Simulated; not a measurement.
A set of 12 reactions (bond dissociation), with CCSD(T)/CBS values in kJ/mol:

```
                                              reaction     ΔE
        `Cl[SiH2]N[SiH2]Cl` → Cl• + `[SiH2]N[SiH2]Cl`•  486.8
    `S[SiH2][CH2][GeH3]` → `[CH2][GeH3]`• + `[SiH2]S`•  392.6
        `Cl[SiH2]N[SiH2]Cl` → H• + `Cl[SiH]N[SiH2]Cl`•  415.4
                        `CC(F)CF` → `[CH2]C(C)F`• + F•  488.7
    `C#C[Si](F)(F)[GaH2]` → `[GaH2]`• + `C#C[Si](F)F`•  326.3
  `O[CH2][Ga]([OH])[OH]` → `[CH2]O`• + `[OH][Ga][OH]`•  301.1
        `NC[SiH2][SiH3]` → `[CH2]N`• + `[SiH2][SiH3]`•  319.6
            `BOCC(F)(F)F` → `[CH2]C(F)(F)F`• + `B[O]`•  361.8
`[F][Sn]([SH])([Cl])[Cl]` → F• + `[SH][Sn]([Cl])[Cl]`•  475.1
          `ClC[CH2][GeH3]` → `[CH2][CH2][GeH3]`• + Cl•  360.1
      `O[SiH2][NH][GeH3]` → `[NH][GeH3]`• + `O[SiH2]`•  501.0
            `N[Si](O)(F)CF` → `[CH2]F`• + `N[Si](O)F`•  393.6
```

Gas-phase electronic energies from the program, PBE0-D4/def2-TZVP geometries. CBS: MP2 limit from def2 TZ/QZ plus the TZ coupled-cluster correction, frozen cores. This one scheme is used for every species, atoms too. DFT in def2-TZVPP. B3LYP here is the variant with VWN-RPA as its local correlation; programs differ in this. Open shells (•) are unrestricted, without spin–orbit coupling. Spin–orbit coupling would lower the free atoms: a little for Cl, F. def2 core potentials past Kr. Bonds to Ga, Ge, Sn are less sure, by a few kJ/mol each and by 10 to 20 or more in all where they break to atoms, as the def2 sets lack core-valence functions. Scalar relativity is left out up to krypton. One conformer a species, not always the lowest.

Give the mean, mean absolute and largest difference (level minus CCSD(T)/CBS, kJ/mol) for: r2SCAN-D4, PBE0-D4, B3LYP-D4, ωB97X-V, PBE, r2SCAN, PBE0, MP2/def2-TZVPP, CCSD/def2-TZVPP, CCSD(T)/def2-TZVPP, SCS-MP2/def2-QZVPP, HF/CBS(def2), MP2/CBS(def2), CCSD/CBS(def2). (Estimate.)

The calculation gave: 
```tsv
level	mean	mean absolute	largest
r2SCAN-D4	-33.5	33.5	-56.1
PBE0-D4	-22.7	22.7	-37.0
B3LYP-D4	-28.4	28.4	-42.4
ωB97X-V	-5.6	5.6	-12.7
PBE	-29.5	30.9	-48.6
r2SCAN	-35.4	35.4	-58.2
PBE0	-28.7	28.7	-39.9
MP2/def2-TZVPP	6.5	11.4	38.7
CCSD/def2-TZVPP	-21.8	21.8	-34.3
CCSD(T)/def2-TZVPP	-13.5	13.5	-23.4
SCS-MP2/def2-QZVPP	8.9	9.1	34.5
HF/CBS(def2)	-127.8	127.8	-187.2
MP2/CBS(def2)	19.9	21.5	49.2
CCSD/CBS(def2)	-8.3	8.4	-13.9
```

The largest T1 diagnostic in the set is 0.040, for `B[O]`• (customary mark 0.045).

CCSD(T)/CBS is a level of theory with its own doubt, and the functionals carry their triple-zeta basis error, so these figures describe this set and don't rank the functionals.

Wall times of runs on species here (3 to 13 atoms): PBE0-D4/def2-TZVPP single point (30 runs), 0.7 to 15 s each on 2 to 4 threads; r2SCAN-D4/def2-TZVPP single point (30 runs), 1.3 to 14 s each on 2 to 4 threads; wB97X-V/def2-TZVPP single point (30 runs), 1.7 to 25 s each on 2 to 4 threads; CCSD(T)/def2-QZVPP single point (5 runs), 9.1 to 37 s each on 2 threads, plus one NVIDIA H100 GPU for 2 of the runs; PBE0-D4/def2-TZVP relaxation (30 runs), 4.1 s to 1.7 min each on 2 to 4 threads, plus one NVIDIA H100 GPU for one of the runs; CCSD(T)/def2-TZVPP single point (30 runs), 2.9 s to 8.4 min each on 2 to 4 threads, plus one NVIDIA H100 GPU for 3 of the runs. They ran on various AMD EPYC, Arm Neoverse and Intel Xeon processors (where recorded). Some hosts and some GPUs were shared, so the times are rough. The program was a development build.
